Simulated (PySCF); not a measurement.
## A series of derivatives of CC(C)(C)C[SiH2]P

Parent skeleton `[CH3:1][C:2]([CH3:3])([CH3:4])[CH2:5][SiH2:6][PH2:7]`; one hydrogen on atom 1 is replaced by X. Hydrogens on one atom are averaged.

All values are calculated (PySCF 2.14.0 with density-fitted response routines): shielding tensors at PBE0/pcSseg-1 (GIAO), GFN2-xTB geometry. Single conformer, one averaged value for each set of equivalent atoms, no relativistic terms, no solvent.

Scale: TMS for ¹³C, ²⁹Si, ¹H; ³¹P vs H3PO4 (reference shieldings calculated alike).

Parent (X = H): C1 34.3, C2 31.8, C3/C4 34.3, C5 33.4, Si6 -57.2, P7 -307.8, H(C1) 1.07, H(C3)/H(C4) 1.07, H(C5) 0.96 ppm. Effects are Δδ = δ(X) − δ(H), positive for deshielding.

Q: Give Δδ (ppm) for X = OH, CN, ethynyl, F, NH2, N=CH2.

A: 
```tsv
X	SMILES	C1	C2	C3/C4	C5	Si6	P7	H(C1)	H(C3)/H(C4)	H(C5)
OH	CC(C)(CO)C[SiH2]P	+40.2	+4.9	-2.8	-9.7	+1.6	+9.0	+2.70	+0.05	+0.20
CN	CC(C)(CC#N)C[SiH2]P	-2.7	+3.2	-1.4	-4.5	+0.0	-2.4	+1.10	+0.12	+0.28
ethynyl	C#CCC(C)(C)C[SiH2]P	+0.2	+3.1	-1.5	-4.1	-0.3	-0.2	+1.15	+0.06	+0.27
F	CC(C)(CF)C[SiH2]P	+58.7	+5.7	-5.0	-10.0	+2.9	+8.3	+3.57	-0.07	+0.10
NH2	CC(C)(CN)C[SiH2]P	+25.3	+4.1	-5.3	-2.0	-1.1	-0.1	+1.53	-0.16	-0.11
N=CH2	C=NCC(C)(C)C[SiH2]P	+42.0	+4.5	-3.3	-5.4	-2.5	-1.2	+2.27	+0.18	-0.12
```

Q: Which position responds most, and to which substituents?

A: C1: from -2.7 ppm with CN to +58.7 ppm with F.

Experimental scales use liquid or dissolved standards, which lie at an offset from isolated H3PO4.

Run times: 7 timed runs behind this (PBE0/pcSseg-1 NMR shielding; inputs of 22 to 25 atoms) took 43 to 80 s of wall time each (median 64 s), on one thread of Arm Neoverse V1. The hosts were shared with other jobs.
